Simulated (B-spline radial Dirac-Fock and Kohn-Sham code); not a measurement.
**Pa³⁶⁺: scattering cross sections and density moments**

System: protactinium as Pa³⁶⁺, configuration [Kr] 4d10 4f9.

Method: relativistic Hartree-Fock (Dirac-Fock) wave functions, averaged over the configuration. Computed with a radial atomic solver.

```
Sum of ⟨r⟩                          : 12.10 bohr
Sum of ⟨r²⟩                         : 3.924 bohr²
Sum of ⟨1/r⟩                        : 723.32 per bohr
Langevin diamagnetic susceptibility : -3.11 × 10⁻⁶ cm³/mol
Lamb shielding (α²/3)Σ⟨1/r⟩         : 12840 ppm
```

Coherent scattering is the Thomson cross section weighted by f₀², without anomalous dispersion; incoherent scattering is Klein-Nishina weighted by S. The Lamb formula is the non-relativistic shielding expression. Electron correlation is left out. A dash stands where the photon energy is too low for the impulse approximation behind that column.

| hν (keV) | coherent (b) | incoherent (b) | incoherent per electron (b) |
| --- | --- | --- | --- |
| 1 | 2006 | – | – |
| 2 | 1985 | – | – |
| 5 | 1852 | – | – |
| 17.4793 | 963.1 | 7.345 | 0.134 |
| 20 | 834.3 | 8.507 | 0.155 |
| 50 | 259.8 | 16.81 | 0.306 |
| 100 | 87.62 | 20.08 | 0.365 |
| 500 | 4.987 | 15.19 | 0.276 |

Incoherent scattering overtakes coherent scattering between 100 and 500 keV.
